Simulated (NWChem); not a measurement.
|  | SMILES | formula | geometry optimised at |
|---|---|---|---|
| A | [F][W]([F])([OH])([F])([F])[F] | WHOF5 | PBE-D3(BJ)/def2-SVP |
| B | [Si](F)(F)(F)Br | SiBrF3 | B3LYP/6-31G* (spherical d) |
| C | [OH][AlH][OH] | AlH3O2 | PBE0/def2-SVP |
| D | Clc1ccccc1 | C6H5Cl | PBE0/def2-SVP |

Question: Rank by vertical ionisation energy (ΔSCF), lowest first, as NWChem gives it at M06-2X/def2-SVP; def2 core potentials past Kr. Flexible species stand in one conformer each, which need not be the lowest.

Answer: D (9.25 eV), C (11.60 eV), B (12.37 eV), A (14.20 eV)
